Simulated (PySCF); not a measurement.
Isomers of C6H8N2OSi, one conformer each; single-point electronic energies without zero-point terms and without any empirical dispersion term.

Level: PBE0/pcSseg-1 in PySCF, non-relativistic, each on one gas-phase PBE0-D3(BJ)/def2-SVP geometry that isn't relaxed in the solvent. The solvent is an IEF-PCM continuum (Bondi radii, 1.10 Å for H, scaled by 1.2). Only the electrostatic response of the medium enters.

```tsv
isomer	relative energy, gas (kcal/mol)	dipole (D)
`C#C[Si@H](OC)N1C=CN=C1`	0.0	5.27
`C#CC1=CN([SiH2]OC)C=N1`	10.5	5.72
`N#CC1(C#N)COCC[SiH2]1`	22.7	5.70
`C#C[SiH2]N1C=NC=C1OC`	31.8	2.98
`C#Cc1c(O[SiH3])cnn1C`	37.8	0.75
```

How do the relative energies look in tetrahydrofuran (ε = 7.426)?

```csv
isomer,"relative energy, solvent (kcal/mol)",E(solvent) − E(gas) (kcal/mol),dipole in solvent (D)
`C#C[Si@H](OC)N1C=CN=C1`,0.0,-7.9,6.41
`C#CC1=CN([SiH2]OC)C=N1`,10.0,-8.4,7.05
`N#CC1(C#N)COCC[SiH2]1`,21.7,-8.9,7.00
`C#C[SiH2]N1C=NC=C1OC`,32.4,-7.3,3.72
`C#Cc1c(O[SiH3])cnn1C`,40.2,-5.6,0.99
```

The order is unchanged. Conformers: `[CH:1]#[C:2][Si@H:3]([O:4][CH3:5])[n:6]1[cH:7][cH:8][n:9][cH:10]1` with C2–Si3–O4–C5 35°, C2–Si3–N6–C7 50°; `[CH:1]#[C:2][c:3]1[cH:4][n:5]([SiH2:6][O:7][CH3:8])[cH:9][n:10]1` with C4–N5–Si6–O7 178°, N5–Si6–O7–C8 178°; `[N:1]#[C:2][C:3]1([C:4]#[N:5])[CH2:6][O:7][CH2:8][CH2:9][SiH2:10]1` with C2–C3–C6–O7 56°, C3–C6–O7–C8 75°, C6–O7–C8–C9 -71°, O7–C8–C9–Si10 56°; `[CH:1]#[C:2][SiH2:3][n:4]1[cH:5][n:6][cH:7][c:8]1[O:9][CH3:10]` with C2–Si3–N4–C5 0°, C7–C8–O9–C10 1°; `[CH:1]#[C:2][c:3]1[c:4]([O:5][SiH3:6])[cH:7][n:8][n:9]1[CH3:10]` with C3–C4–O5–Si6 -177°. `N#CC1(C#N)COCC[SiH2]1` gains most from the continuum, while `C#CC1=CN([SiH2]OC)C=N1` has the largest gas-phase dipole. The gains span 3.3 kcal/mol, the gas-phase energies 37.8 kcal/mol.

Timing: 10 timed runs behind this (PBE0/pcSseg-1 NMR shielding; inputs of 18 atoms) took 64 to 95 s of wall time each (median 71 s), on one thread of Arm Neoverse N1 or Intel Xeon at 2.7 GHz. The hosts were shared with other jobs, which can slow a run.
